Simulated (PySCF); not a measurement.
Simulated C 1s region for `[H][Ge]([H])([H])[NH]CC` (GeH3(NHEt)), binding energy against the vacuum level.

Every computed line was given a Gaussian of 1.0 eV full width at half maximum and an area set by the number of equivalent atoms; the highest printed point is 100. Computed with PySCF 2.14.0, delta-SCF UKS SCAN, pcX-2 on the ionised atom, pcseg-1 elsewhere, spin-free X2C.

```csv
binding energy (eV),intensity
289.0,0
289.1,1
289.2,1
289.3,2
289.4,4
289.5,8
289.6,13
289.7,20
289.8,29
289.9,41
290.0,54
290.1,67
290.2,80
290.3,90
290.4,97
290.5,100
290.6,100
290.7,98
290.8,95
290.9,93
291.0,93
291.1,95
291.2,97
291.3,100
291.4,100
291.5,97
291.6,90
291.7,80
291.8,67
291.9,54
292.0,41
292.1,29
292.2,20
292.3,13
292.4,8
292.5,4
292.6,2
292.7,1
292.8,1
292.9,0
```

**Question.** How many maxima does the curve show, and how many computed lines lie under it?

**Answer.** The curve has 2 maxima (at 290.5 and 291.4 eV). Under it lie 2 lines from 2 inequivalent carbon sites.

**Question.** Decompose the envelope and assign each component. Bonds: Ge1–N5, N5–C6, C6–C7. Hydrogens: H2, H3, H4 on Ge1; H8 on N5; H9, H10 on C6; H11, H12, H13 on C7.

**Answer.** 
```json
{"position (eV)": "290.45", "relative area": "1", "line": "C 1s", "atoms": "C7", "environment": "carbon bonded to C and 3 H"}
{"position (eV)": "291.45", "relative area": "1", "line": "C 1s", "atoms": "C6", "environment": "carbon bonded to C, N and 2 H"}
```

**Question.** What are the centre and the root-mean-square width of the whole band?

**Answer.** The area-weighted mean of the lines is 290.95 eV. Their own spread about it is 0.50 eV (rms) and each Gaussian has σ = 1.0/2.355 = 0.42 eV; the variances add, which gives 0.66 eV.

**Question.** Above which line width would these two lines show one maximum?

**Answer.** Two equal Gaussians merge once their distance is under 2σ = FWHM/1.177. With 1.00 eV between them that is a full width over 1.18 eV.

Lowest listed C 1s: C7, bonded to C and 3 H. Highest, 1.00 eV above it: C6, bonded to N, C and 2 H.

No satellites, vibrations or lifetime broadening are included. Geometry: PBE0-D3(BJ)/def2-SVP, one conformer, isolated molecule.

The PySCF run behind this (13 atoms in its input) took 20 s (wall time) on one thread of Arm Neoverse V1, with a peak memory of 0.56 GiB. The host was shared with other jobs, which can slow a run.
